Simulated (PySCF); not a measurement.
A mixed set of molecules.

All values: PBE0/def2-SVPD (PySCF) at GFN2-xTB geometries, gas phase, one conformer each. Core orbitals are frozen in the response; Δα² is half the sum of the squared differences of the principal polarisabilities.

Question: Rank by HOMO–LUMO gap, highest first.
A. `Cc1cccc(=O)cc1`
B. `C#CCCC(C)=S`
C. `C=C1C=C/C1=C\C(C)=O`
D. `C=CCC(=S)C=C`
E. `CSC1CC1`
F. `C=CC1=CC=C(O)C=C1`

Answer: E (6.85 eV), F (5.25 eV), C (5.12 eV), A (4.56 eV), B (4.32 eV), D (3.69 eV).

Question: Rank by HOMO energy, lowest first.
A. `CC1=CC=CC(=O)C=C1`
B. `C(c1ccc(O)cc1)=C`
C. `C#Cc1occc1CC`
D. `C=C1C=C/C1=C\C(C)=O`
E. `C=CCC(=S)C=C`

Answer: D (-7.10 eV), A (-6.82 eV), E (-6.45 eV), C (-6.30 eV), B (-6.16 eV).

Question: Rank by dipole moment, lowest first.
A. `[NH2:1][CH2:2][CH:3]([SiH3:4])[SiH3:5]` with H–N1–C2–C3 -64° and 177°, N1–C2–C3–Si4 -166°
B. `Cc1cccc(=O)cc1`
C. `[CH3:1][S:2][CH:3]1[CH2:4][CH2:5]1` with C1–S2–C3–C4 -148°
D. `[CH2:1]=[CH:2][c:3]1[cH:4][cH:5][c:6]([OH:7])[cH:8][cH:9]1` with C1–C2–C3–C4 179°, C5–C6–O7–H 180°
E. `[CH2:1]=[CH:2][CH2:3][C:4](=[S:5])[CH:6]=[CH2:7]` with C1–C2–C3–C4 -124°, C2–C3–C4–S5 -101°, C3–C4–C6–C7 -1°
F. `[CH:1]#[C:2][CH2:3][CH2:4][C:5]([CH3:6])=[S:7]` with C2–C3–C4–C5 -69°, C3–C4–C5–C6 94°

Answer: A (1.08 D), D (1.30 D), C (1.74 D), F (2.73 D), E (3.10 D), B (5.25 D).

All values together:

| SMILES | formula | μ (D) | HOMO (eV) | LUMO (eV) | α (Å³) | Δα (Å³) | electrons | α per electron (Å³) |
| --- | --- | --- | --- | --- | --- | --- | --- | --- |
| C=C1C=C/C1=C\C(C)=O | C8H8O | 2.53 | -7.10 | -1.98 | 15.37 | 11.22 | 64 | 0.240 |
| CSC1CC1 | C4H8S | 1.74 | -6.29 | 0.56 | 10.08 | 3.17 | 48 | 0.210 |
| C=Cc1ccc(O)cc1 | C8H8O | 1.30 | -6.16 | -0.91 | 15.22 | 12.45 | 64 | 0.238 |
| Cc1cccc(=O)cc1 | C8H8O | 5.25 | -6.82 | -2.26 | 15.00 | 10.87 | 64 | 0.234 |
| C=CCC(=S)C=C | C6H8S | 3.10 | -6.45 | -2.76 | 14.55 | 9.23 | 60 | 0.242 |
| C#Cc1occc1CC | C8H8O | 1.39 | -6.30 | -0.73 | 14.43 | 8.71 | 64 | 0.226 |
| NCC([SiH3])[SiH3] | C2H11NSi2 | 1.08 | -7.06 | 0.27 | 13.21 | 2.97 | 58 | 0.228 |
| C#CC#C[C@H](C)C(C)=O | C8H8O | 2.26 | -7.17 | -1.11 | 15.28 | 12.45 | 64 | 0.239 |
| C#CCCC(C)=S | C6H8S | 2.73 | -6.37 | -2.05 | 13.44 | 5.33 | 60 | 0.224 |

Conformers: `[CH2:1]=[C:2]1[CH:3]=[CH:4]/[C:5]1=[CH:6]\[C:7]([CH3:8])=[O:9]` with C5–C6–C7–C8 178°; `[CH3:1][S:2][CH:3]1[CH2:4][CH2:5]1` with C1–S2–C3–C4 -148°; `[CH2:1]=[CH:2][c:3]1[cH:4][cH:5][c:6]([OH:7])[cH:8][cH:9]1` with C1–C2–C3–C4 179°, C5–C6–O7–H 180°; `[CH2:1]=[CH:2][CH2:3][C:4](=[S:5])[CH:6]=[CH2:7]` with C1–C2–C3–C4 -124°, C2–C3–C4–S5 -101°, C3–C4–C6–C7 -1°; `[CH:1]#[C:2][c:3]1[o:4][cH:5][cH:6][c:7]1[CH2:8][CH3:9]` with C6–C7–C8–C9 91°; `[NH2:1][CH2:2][CH:3]([SiH3:4])[SiH3:5]` with H–N1–C2–C3 -64° and 177°, N1–C2–C3–Si4 -166°; `[CH:1]#[C:2][C:3]#[C:4][C@H:5]([CH3:6])[C:7]([CH3:8])=[O:9]` with C4–C5–C7–C8 -56°; `[CH:1]#[C:2][CH2:3][CH2:4][C:5]([CH3:6])=[S:7]` with C2–C3–C4–C5 -69°, C3–C4–C5–C6 94°.

Question: How closely does the mean polarisability follow the number of electrons in this set?

Answer: The correlation coefficient is 0.97; α per electron runs from 0.210 to 0.242 Å³.

Time and hardware: 9 timed runs behind this (TDDFT PBE0/def2-SVPD; inputs of 13 to 17 atoms) needed 14 to 73 s of wall time each (median 42 s), on one thread of various AMD EPYC, Arm Neoverse and Intel Xeon processors (where recorded). Some hosts were shared, so the times are rough.
